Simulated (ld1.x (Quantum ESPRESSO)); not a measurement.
## Logarithmic derivatives: Np (Z = 93), PAW

```json
{
 "Element": "Np (Z = 93)",
 "Generator": "ld1.x (Quantum ESPRESSO) 7.5",
 "Type": "PAW",
 "Functional": "PBEsol",
 "Relativity": "fully relativistic",
 "Frozen core": "[Xe] 4f14 5d10",
 "Valence charge": "15",
 "Reference configuration": "5f4 6s2 6p6 6d1 7s2 7p0",
 "Partial waves": "6s (bound): rcut 1.80, rcutus 2.05 bohr; 7s (bound): rcut 1.80, rcutus 2.05 bohr; 6p (bound): rcut 2.30, rcutus 2.80 bohr; 7p (bound, empty): rcut 2.30, rcutus 2.80 bohr; 6d (bound): rcut 3.75, rcutus 4.70 bohr; 6d channel at 4 Ry: rcut 3.75, rcutus 4.70 bohr; 5f (bound): rcut 1.00, rcutus 1.35 bohr; 5f channel at 3.85 Ry: rcut 1.00, rcutus 1.35 bohr",
 "Local potential": "all-electron potential smoothed inside 1.00 bohr (lloc = -2)",
 "Core correction": "Bessel-smoothed model core inside 0.70 bohr",
 "Augmentation charge": "PSQ, radius 0.90 bohr"
}
```

Open shells are filled in proportion to 2j + 1 (rel_dist='average').

The phase is arctan(r·u′/u) with u = r·R(r), unwrapped; energies in Ry, scanned from -6 to 5 Ry. A pole is an energy at which the radial function vanishes at the test radius. The pseudo phase is shifted by a multiple of π to meet the all-electron one at the reference energy, and phase errors are pseudo minus all-electron; the curves can meet again beyond the range given. Levels narrower than the energy grid can be missing from the lists of poles.

Question: For each channel, where are the poles, and over which energies does the pseudopotential scatter like the atom?

Answer:

```
channel  radius (bohr)  reference energy (Ry)  poles, all-electron      poles, pseudo  unbroken range about the reference energy with phases within 0.05 rad  phase error 1 Ry above the reference energy (rad)
      s           5.07                  -0.32          -0.07, 2.09        -0.07, 2.08                                                              below 3.3                                             -0.002
   p1/2           5.07                  -0.12           0.35, 2.64         0.38, 3.64                                                              below 0.8                                             +0.076
   d3/2           5.07                  -0.19    -0.10, 1.52, 4.23  -0.08, 2.46, 4.23                                                           -0.2 to -0.1                                             +2.306
   d5/2           5.07                  -0.15    -0.04, 1.59, 4.34  -0.01, 2.31, 4.33                                                            -0.2 to 0.0                                             +2.285
   f5/2           5.07                  -0.35           1.19, 3.25         1.19, 3.25                                                        the whole range                                             +0.000
```

The ghost test of this file was not conclusive.

Phases in the d3/2 channel:

```csv
E (Ry),all-electron,pseudo
-6.00,1.490,1.491
-5.48,1.486,1.487
-4.96,1.482,1.483
-4.44,1.476,1.478
-3.92,1.470,1.472
-3.40,1.463,1.465
-2.88,1.453,1.457
-2.36,1.440,1.445
-1.84,1.422,1.430
-1.32,1.393,1.406
-0.80,1.333,1.359
-0.28,0.649,0.774
0.24,-1.928,-1.751
0.76,-4.168,-1.946
1.28,-4.650,-3.074
1.80,-4.772,-4.455
2.32,-4.939,-4.670
2.84,-7.049,-4.982
3.36,-7.724,-7.710
3.88,-7.818,-7.818
4.40,-7.869,-7.869
4.92,-7.921,-7.923
```

Cost: the calculation behind this needed 6.6 s (wall time) on one thread (processor not recorded).
